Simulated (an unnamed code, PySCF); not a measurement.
Species: C5H8, charge 0, multiplicity 1. SMILES: C(/C)=C/C=C
Structure (B3LYP-D3(BJ)/def2-TZVP (unnamed code) minimum search):
```
C
C 1 1.3390
H 2 1.0858 1 117.29
H 1 1.0862 2 117.83 3 0.00
C 1 1.4510 4 115.37 2 180.00
C 5 1.3352 1 123.78 4 0.00
H 6 1.0816 5 121.69 1 -180.00
H 6 1.0840 7 116.95 5 -180.00
H 5 1.0844 6 118.57 7 0.00
C 2 1.4949 3 115.19 1 180.00
H 10 1.0884 2 113.08 3 180.00
H 10 1.0941 11 107.94 9 122.64
H 10 1.0941 11 107.94 12 114.72
```

Property: atomisation energy (electronic, to ground-state atoms), in kcal/mol. Valence correlation only, unless marked. UHF or UKS for open shells. Spin-orbit coupling is left out. No relativistic terms. The coupled-cluster limit lacks core correlation, which all-electron functionals hold. CBS marks a two-point X^-3 extrapolation of the correlation energy; Hartree-Fock from the larger set. [CCSD(T)-MP2]/basis is that difference in the basis named.

```csv
level,program,atomisation energy (kcal/mol),minus last row
HF/STO-3G,unnamed code,1177.7,-128.5
HF/def2-TZVPD,PySCF,984.7,-321.5
PBE0/def2-TZVP,unnamed code,1314.7,8.5
TPSSh-D3(BJ)/def2-TZVPD,PySCF + dftd3,1316.5,10.3
CAM-B3LYP-D4/def2-TZVPD,unnamed code + dftd4,1312.3,6.1
CAM-B3LYP/def2-TZVPD,unnamed code,1307.8,1.6
B2GP-PLYP-D3(BJ)/def2-TZVPD,unnamed code + dftd3,1294.3,-11.9
MP2/cc-pVTZ,unnamed code,1293.8,-12.4
CCSD/6-31G*,unnamed code,1192.2,-114.0
"RI-MP2/CBS(cc-pVTZ,cc-pVQZ)+[CCSD(T)-MP2]/cc-pVTZ",unnamed code,1306.2,0.0
```

The Hartree-Fock reference is unstable (checked in the largest basis), which strains HF and MP2.
